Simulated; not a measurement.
The same path of CH4F2OTi (9 atoms, charge 0, multiplicity 1) was run twice with different band settings. Lost on the way: O3–H4. Made: C2–H4.

Method: UKS PBE0-D4/def2-SVP.

Relaxed end points:

```xyz
9
Properties=species:S:1:pos:R:3
Ti -0.543 -0.553 -0.135
C 0.793 0.955 -0.474
O -0.497 -0.862 1.583
H -0.738 -1.321 2.390
F -2.096 0.027 -0.676
F -0.008 -1.914 -1.083
H 0.490 1.846 0.100
H 0.803 1.191 -1.551
H 1.796 0.632 -0.153
```

```xyz
9
Properties=species:S:1:pos:R:3
Ti -0.767 -0.965 -0.124
C 0.736 0.927 0.135
O -1.195 -1.418 1.337
H 0.373 0.522 1.103
F -2.102 -0.222 -1.030
F 0.298 -2.144 -0.921
H 1.391 1.762 0.410
H -0.081 1.338 -0.483
H 1.347 0.199 -0.425
```

Common settings: movable images 9; climbing image yes; spring 5.0 eV/Å²; optimiser quadratic models (default); start path through a guess of the saddle point; iteration limit 60; end points relaxed.

| run | force threshold |
| --- | --- |
| 1 | 0.05 eV/Å |
| 2 | 0.5 eV/Å |

**Question.** What does each run give, and how far can it be trusted?

**Answer.** Run 1: converged after 18 iterations, highest image 1.254 eV above the first end. The profile has 2 maxima (images 5, 8) with wells between them (image 7): this band takes more than one step, which may be the mechanism or a detour left from its start path. A vibrational analysis at the climbing image gives one clearly imaginary mode, 1433i cm⁻¹: a first-order saddle point.
Run 2: converged after 12 iterations, highest image 1.263 eV above the first end. The threshold of 0.5 eV/Å is loose, so the images may lie well off the minimum-energy path. The order of the stationary point at the top wasn't checked.
The orbitals were unrestricted but ended closed-shell.

Wall times: PBE0-D4/def2-SVP relaxation (2 runs, 9 atoms), 73 to 92 s each; PBE0-D4/def2-SVP vibrational analysis, 2.7 min; PBE0-D4/def2-SVP path search (2 runs, 9 atoms), 9.7 to 14 min each. They ran on 4 threads of Arm Neoverse N1. Launch command: `dft run input.yaml --threads 4 --pin off --max-ram 5120MiB --backend cpu --events-out ev --progress --plain --runs-dir out`. Each time covers all that its run computed. The hosts were shared with other jobs. The program was a development build.
